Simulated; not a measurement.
The numbers below are computed, except where a source is named.
All-electron atom: Pa20+ in [Xe] 4f14 5d3 (the NIST ground configuration).

Level of theory: Dirac Kohn-Sham, BLYP, spin-unpolarised, spherical densities, finite nucleus; open shells are shared between the two j in proportion to 2j + 1; Fermi nuclear charge, rms radius 5.6995 fm (a radial shooting solver on a logarithmic mesh with Libxc functionals).

Energy parts (hartree):
total: -27148.1788
kinetic: 33041.0199
electron-nucleus: -68727.4818
Hartree: 8991.8767
exchange-correlation: -453.5936

Orbitals (lengths in bohr, moments of r in powers of bohr):
| orbital | occ. | eigenvalue (hartree) | <1/r> | <r^4> | <r^2> | small-component weight |
|---|---|---|---|---|---|---|
| 1s1/2 | 2 | -4155.581 | 120.1 | 2.080e-07 | 0.0002703 | 1.24e-01 |
| 2s1/2 | 2 | -786.0712 | 30.31 | 0.00002836 | 0.003987 | 2.92e-02 |
| 2p1/2 | 2 | -759.0710 | 30.29 | 0.00001624 | 0.002750 | 2.94e-02 |
| 2p3/2 | 4 | -625.7992 | 22.50 | 0.00003014 | 0.003916 | 2.49e-02 |
| 3s1/2 | 2 | -209.4500 | 11.05 | 0.001008 | 0.02576 | 1.00e-02 |
| 3p1/2 | 2 | -197.0219 | 10.96 | 0.0008548 | 0.02314 | 9.98e-03 |
| 3p3/2 | 4 | -166.3721 | 8.909 | 0.001341 | 0.02927 | 8.68e-03 |
| 3d3/2 | 4 | -146.3507 | 8.813 | 0.0008507 | 0.02199 | 8.57e-03 |
| 3d5/2 | 6 | -140.0879 | 8.393 | 0.0009685 | 0.02362 | 8.24e-03 |
| 4s1/2 | 2 | -64.45181 | 4.747 | 0.02039 | 0.1193 | 3.63e-03 |
| 4p1/2 | 2 | -58.83385 | 4.641 | 0.02074 | 0.1190 | 3.54e-03 |
| 4p3/2 | 4 | -50.83079 | 3.935 | 0.03113 | 0.1463 | 3.04e-03 |
| 4d3/2 | 4 | -41.78297 | 3.758 | 0.03256 | 0.1456 | 2.84e-03 |
| 4d5/2 | 6 | -40.29714 | 3.612 | 0.03640 | 0.1542 | 2.72e-03 |
| 4f5/2 | 6 | -28.41501 | 3.352 | 0.03779 | 0.1466 | 2.38e-03 |
| 4f7/2 | 8 | -28.02666 | 3.298 | 0.03981 | 0.1507 | 2.34e-03 |
| 5s1/2 | 2 | -25.36656 | 2.185 | 0.3189 | 0.4820 | 1.26e-03 |
| 5p1/2 | 2 | -23.10411 | 2.093 | 0.3657 | 0.5135 | 1.18e-03 |
| 5p3/2 | 4 | -20.97172 | 1.853 | 0.5136 | 0.6105 | 1.04e-03 |
| 5d3/2 | 1.2 | -17.47545 | 1.695 | 0.6951 | 0.7027 | 9.04e-04 |
| 5d5/2 | 1.8 | -17.10594 | 1.649 | 0.7566 | 0.7339 | 8.75e-04 |
| 6s1/2 | 0 | -13.43215 | 1.193 | 3.117 | 1.532 | 5.53e-04 |
| 5f5/2 | 0 | -12.97039 | 1.413 | 1.300 | 0.9449 | 6.76e-04 |
| 5f7/2 | 0 | -12.88762 | 1.400 | 1.342 | 0.9604 | 6.69e-04 |
| 6p1/2 | 0 | -12.46060 | 1.140 | 3.696 | 1.665 | 5.19e-04 |
| 6p3/2 | 0 | -11.66713 | 1.043 | 4.800 | 1.903 | 4.74e-04 |

The highest occupied level is 5d5/2 at -465.48 eV. The electron density at the nucleus is 5.724e+06 e/bohr^3. The density falls to 0.001 e/bohr^3 at r = 1.77 bohr. For comparison, the ionisation energy in NIST's Atomic Spectra Database is 488 eV (theoretical). In exact Kohn-Sham theory the highest level is minus the ionisation energy, but local and semilocal functionals leave it too shallow, through self-interaction and a potential that decays too fast; potentials with the right tail come closer.

Beside tabulated values, note that spin-unpolarised runs miss the spin-polarisation part of the exchange energy of open shells.

Run time: the run behind this took 0.19 s on one thread (processor not recorded).
